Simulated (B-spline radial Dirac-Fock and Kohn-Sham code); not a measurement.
## Form factor and incoherent scattering function of Ra⁴³⁺

System: Ra⁴³⁺, configuration [Kr] 4d9.

These are calculated numbers from a radial atomic solver; the model is configuration-average Dirac-Fock orbitals. f₀ is the Fourier transform of the spherical electron density, S the Waller-Hartree incoherent function, and s = sin θ/λ. The electron scattering factor follows from the Mott-Bethe formula f_e = 0.023934 Å⁻¹·(Z − f₀)/s².

| s (Å⁻¹) | f₀ | S | f_e (Å) |
| --- | --- | --- | --- |
| 0 | 45.000 | 0.000 | – |
| 0.05 | 44.950 | 0.041 | 412.139 |
| 0.1 | 44.802 | 0.162 | 103.389 |
| 0.15 | 44.557 | 0.363 | 46.212 |
| 0.2 | 44.217 | 0.639 | 26.197 |
| 0.25 | 43.787 | 0.986 | 16.931 |
| 0.3 | 43.269 | 1.398 | 11.895 |
| 0.35 | 42.670 | 1.869 | 8.856 |
| 0.4 | 41.996 | 2.393 | 6.882 |
| 0.45 | 41.253 | 2.961 | 5.525 |
| 0.5 | 40.448 | 3.567 | 4.552 |
| 0.6 | 38.683 | 4.864 | 3.279 |
| 0.7 | 36.763 | 6.229 | 2.503 |
| 0.8 | 34.750 | 7.618 | 1.991 |
| 0.9 | 32.703 | 8.998 | 1.634 |
| 1 | 30.678 | 10.347 | 1.372 |
| 1.1 | 28.719 | 11.654 | 1.173 |
| 1.2 | 26.862 | 12.914 | 1.016 |
| 1.4 | 23.550 | 15.296 | 0.787 |
| 1.6 | 20.841 | 17.510 | 0.628 |
| 1.8 | 18.707 | 19.560 | 0.512 |
| 2 | 17.049 | 21.441 | 0.425 |
| 2.5 | 14.157 | 25.343 | 0.283 |
| 3 | 11.934 | 28.247 | 0.202 |
| 3.5 | 9.901 | 30.500 | 0.153 |
| 4 | 8.153 | 32.349 | 0.119 |
| 5 | 5.885 | 35.245 | 0.079 |
| 6 | 4.828 | 37.393 | 0.055 |

f₀ starts at the number of electrons, 45, and has fallen to half at s ≈ 1.48 Å⁻¹. The sum of ⟨r²⟩ over the electrons is 2.693 bohr². For an ion f_e diverges as s goes to zero, because of the net charge.
